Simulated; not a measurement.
# Four-centre ligand exchange

Start structure (BSiH5SF2, closed shell), relaxed at PBE0-D4/def2-TZVP:

B1  (0.784, -1.636, -0.748)
S2  (1.623, -0.610, -1.965)
F3  (-0.055, -2.566, -1.157)
F4  (0.981, -1.501, 0.551)
H5  (-1.488, 0.185, -0.104)
Si6  (-1.125, 1.240, 0.878)
H7  (2.290, 0.114, -1.052)
H8  (0.275, 1.673, 0.636)
H9  (-2.036, 2.400, 0.708)
H10  (-1.249, 0.701, 2.254)
(Å)

The step: BHSF₂ ([F][B]([F])[SH]) + SiH₄ → BSiH₃F₂ ([F][B]([F])[SiH3]) + H₂S; bonds formed: B1–Si6, S2–H5; bonds broken: B1–S2, H5–Si6. Program: an electronic-structure code. Basis: def2-TZVPP and def2-QZVPP. Cores are frozen in the correlated methods. Extrapolation: Hartree–Fock as exp(−7.88 √X), correlation as X^−2.97. Energies below are by CCSD(T) at an estimated basis limit (MP2 extrapolated from triple and quadruple zeta, plus CCSD(T) − MP2 in triple zeta).

(1) What are the electronic barrier and the energy of the step, from the start structure to the end structure? (Judge from chemistry; the value comes from the calculation.)

The T1 diagnostic stays at or below 0.014.

## Answers

(1) By the calculation: Barrier 50.92 kcal/mol; step energy 17.71 kcal/mol (uphill); reverse barrier, their difference, 33.21 kcal/mol. Barrier and step energy count from the start structure, the reverse barrier from the end structure.

The saddle point: One imaginary mode of 933i cm⁻¹.
| pair | start (Å) | saddle (Å) | end (Å) |
| --- | --- | --- | --- |
| B1–Si6 | 3.82 | 2.21 | 2.03 |
| S2–H5 | 3.71 | 1.61 | 1.34 |
| B1–S2 | 1.80 | 2.13 | 3.04 |
| H5–Si6 | 1.49 | 1.95 | 3.48 |

Zero-point energy (harmonic, PBE0-D4): ZPE is 32.29 kcal/mol at the start and 31.30 kcal/mol at the saddle, so the barrier goes from 50.92 to 49.93 kcal/mol.

Labels in which every atom is bracketed show which atoms are joined, not bond orders.

For scale, one of the runs: CCSD(T)/def2-TZVPP, 247 basis functions, launched by `dft run in.yaml --threads 4 --pin off --events-out ev --progress --plain --max-ram 9574MiB`. Time: 2.6 min of wall clock on 4 CPU threads of an Arm Neoverse V2; the host was shared. Peak host memory: 5 GiB.
